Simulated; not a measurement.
Cd+, 47 electrons, occupied as [Kr] 4d10 5s1 (the NIST ground configuration).

Calculated with a radial shooting solver on a logarithmic mesh with Libxc functionals: scalar-relativistic Kohn-Sham, LDA (Slater exchange, Perdew-Wang correlation), spin-unpolarised, spherical densities, finite nucleus; Fermi nuclear charge, rms radius 4.6087 fm.

Energy parts (eV):
part                       energy
total                 -152088.031
kinetic                158209.278
electron-nucleus      -367441.980
Hartree                 61198.539
exchange-correlation    -4053.869

Orbitals (lengths in bohr, moments of r in powers of bohr; r(max) is where P^2 peaks):
\begin{tabular}{lrrrrrr}
orbital & occ. & eigenvalue (eV) & <r^2> & r(max) & <r^4> & <1/r> \\ \hline
1s & 2 & -26500.91 & 0.001252 & 0.01970 & 4.078e-06 & 50.58 \\
2s & 2 & -3942.843 & 0.02047 & 0.1114 & 0.0007197 & 11.51 \\
2p & 6 & -3541.217 & 0.01612 & 0.08900 & 0.0005156 & 11.11 \\
3s & 2 & -741.5742 & 0.1474 & 0.3243 & 0.03324 & 4.056 \\
3p & 6 & -609.7947 & 0.1485 & 0.3173 & 0.03537 & 3.866 \\
3d & 10 & -402.8499 & 0.1335 & 0.2655 & 0.03324 & 3.641 \\
4s & 2 & -114.7535 & 0.8755 & 0.7944 & 1.155 & 1.577 \\
4p & 6 & -75.9165 & 1.057 & 0.8443 & 1.768 & 1.420 \\
4d & 10 & -20.7476 & 1.969 & 0.9806 & 7.791 & 1.061 \\
5s & 1 & -13.4511 & 7.807 & 2.226 & 95.95 & 0.4877 \\
5p & 0 & -7.6103 & 13.01 & 2.804 & 276.1 & 0.3741 \\
6s & 0 & -3.3108 & 52.73 & 6.143 & 4146 & 0.1883 \\
\end{tabular}

The highest occupied level is 5s at -13.451 eV. Summed over all electrons, <r^2> = 38.25 bohr^2, which gives a Langevin (diamagnetic) susceptibility term of -30.3 x 10^-6 cm^3/mol. For comparison, the ionisation energy in NIST's Atomic Spectra Database is 16.908 eV (measured). In exact Kohn-Sham theory the highest level is minus the ionisation energy, but local and semilocal functionals leave it too shallow, through self-interaction and a potential that decays too fast; potentials with the right tail come closer.

Beside tabulated values, note that spin-unpolarised runs miss the spin-polarisation part of the exchange energy of open shells.

Run time: the run behind this needed 0.11 s (wall time) on one thread (processor not recorded).
